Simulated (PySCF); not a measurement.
A mixed set of molecules. The calculation used PySCF, TDDFT B3LYP/def2-SVPD, vertical, gas phase, core orbitals frozen in the response. Geometries: GFN2-xTB; one conformer of each isolated species. Triplets are in the Tamm–Dancoff approximation. 'Strongest' means the level of largest summed f among the lowest 8 singlets; it needn't be the same kind of state in each.

Problem. Rank by computed energy of the strongest computed level, lowest first.
A. `O[SiH2]Nc1cncnc1`
B. `N([SiH2][SiH2]C(F)(F)F)C`
C. `N[SiH2]C[SiH2]C(F)(F)F`
D. `CC(=S)S[SiH2]C[SiH3]`
E. `C([Si@@](N=C)(CC#N)N)=O`
F. `FC(F)([SiH2]CN[SiH3])F`
G. `O=C[SiH2]CC1=NC=NN1`
H. `CN([SiH3])[SiH2]C(F)(F)F`

Solution. D (4.52 eV), A (5.23 eV), E (5.78 eV), G (6.23 eV), H (6.54 eV), F (6.82 eV), B (6.97 eV), C (7.71 eV).

```csv
SMILES,strongest (eV),S1 (eV),α (au),HOMO (eV),LUMO (eV),S1 mainly
CC(=S)S[SiH2]C[SiH3],4.52,2.76,135.7,-6.24,-2.17,H→L (100%)
O[SiH2]Nc1cncnc1,5.23,4.21,97.0,-6.48,-1.27,H-1→L (99%)
C=N[Si@](N)(C=O)CC#N,5.78,2.89,94.3,-6.71,-2.38,H→L (88%)
O=C[SiH2]Cc1ncn[nH]1,6.23,3.28,93.9,-7.08,-2.43,H-1→L (72%)
CN([SiH3])[SiH2]C(F)(F)F,6.54,5.64,86.2,-7.07,-0.35,H→L (99%)
FC(F)(F)[SiH2]CN[SiH3],6.82,5.29,89.5,-6.62,-0.33,H→L (94%)
CN[SiH2][SiH2]C(F)(F)F,6.97,4.79,91.7,-6.91,-1.08,H→L (99%)
N[SiH2]C[SiH2]C(F)(F)F,7.71,6.13,87.8,-7.40,-0.29,H→L (90%)
```

H and L stand for HOMO and LUMO.

- `CC(=S)S[SiH2]C[SiH3]`: S1 has the pattern of n→π* at C=S.
- `O[SiH2]Nc1cncnc1`: Löwdin shares by element: HOMO carbon 38% or more, nitrogen 29% or more (atoms not listed hold the other 32%); LUMO carbon 42% or more, nitrogen 36% or more (atoms not listed hold the other 22%).
- `C=N[Si@](N)(C=O)CC#N`: Löwdin shares by element: HOMO nitrogen 28% or more, oxygen 26%, carbon 15% or more, silicon 8% (atoms not listed hold the other 23%); LUMO carbon 38% or more, oxygen 32%, silicon 10%, hydrogen 6% or more.
- `O=C[SiH2]Cc1ncn[nH]1`: Löwdin shares by element: HOMO nitrogen 39% or more, carbon 30% or more (atoms not listed hold the other 31%); LUMO carbon 42% or more, oxygen 35%, silicon 11%, hydrogen 6% or more.
- `CN([SiH3])[SiH2]C(F)(F)F`: Löwdin shares by element: HOMO nitrogen 55%, silicon 15%, carbon 10% or more (atoms not listed hold the other 21%); LUMO silicon 37%, carbon 11% or more, nitrogen 7% (atoms not listed hold the other 46%).
- `FC(F)(F)[SiH2]CN[SiH3]`: Löwdin shares by element: HOMO nitrogen 52%, silicon 16%, carbon 13% or more (atoms not listed hold the other 18%); LUMO silicon 38%, carbon 11% or more, hydrogen 6% or more (atoms not listed hold the other 44%).
- `CN[SiH2][SiH2]C(F)(F)F`: Löwdin shares by element: HOMO nitrogen 56%, carbon 11% or more, silicon 10% or more, hydrogen 6% or more (atoms not listed hold the other 17%); LUMO silicon 50%, hydrogen 15% or more (atoms not listed hold the other 35%).
- `N[SiH2]C[SiH2]C(F)(F)F`: Löwdin shares by element: HOMO nitrogen 61%, hydrogen 14% or more, silicon 13% or more; LUMO silicon 37%, carbon 9% or more, hydrogen 8% or more (atoms not listed hold the other 46%).

Timing: 8 timed runs behind this (TDDFT B3LYP/def2-SVPD; inputs of 16 to 17 atoms) took 55 s to 1.9 min of wall time each (median 99 s), on one thread of Arm Neoverse N1 or Arm Neoverse V2. The hosts were shared with other jobs.
